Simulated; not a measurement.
Values are calculated unless marked as measured or tabulated.
Species: Cu4+. Configuration: [Ar] 3d7.

Level of theory: scalar-relativistic Kohn-Sham, PBEsol, spin-unpolarised, spherical densities, finite nucleus; Fermi nuclear charge, rms radius 3.8823 fm (a radial shooting solver on a logarithmic mesh with Libxc functionals).

Energy parts (Ry):
| part | energy |
|---|---|
| total | -3297.55218 |
| kinetic | 3346.66072 |
| electron-nucleus | -7815.11029 |
| Hartree | 1298.94750 |
| exchange-correlation | -128.05010 |

Orbitals (lengths in bohr, moments of r in powers of bohr):
orbital  occ.  eigenvalue (Ry)     <r^2>
1s          2        -655.1604  0.003661
2s          2        -83.33157   0.06537
2p          6        -72.66398   0.05234
3s          2        -13.48249    0.5638
3p          6        -10.32261    0.6187
3d          7         -5.21103    0.8068
4s          0         -3.51371     4.082
4p          0         -2.79487     5.184

The highest occupied level is 3d at -70.900 eV. For comparison, the ionisation energy in NIST's Atomic Spectra Database is 80 eV (semi-empirical). In exact Kohn-Sham theory the highest level is minus the ionisation energy, but local and semilocal functionals leave it too shallow, through self-interaction and a potential that decays too fast; potentials with the right tail come closer. The density falls to 0.001 e/bohr^3 at r = 2.43 bohr. Summed over all electrons, <r^2> = 10.94 bohr^2, which gives a Langevin (diamagnetic) susceptibility term of -8.66 x 10^-6 cm^3/mol. The electron density at the nucleus is 2.236e+04 e/bohr^3 (large components only).

Beside tabulated values, note that spin-unpolarised runs miss the spin-polarisation part of the exchange energy of open shells.

The calculation behind this took 0.07 s of wall time on one thread (processor not recorded).
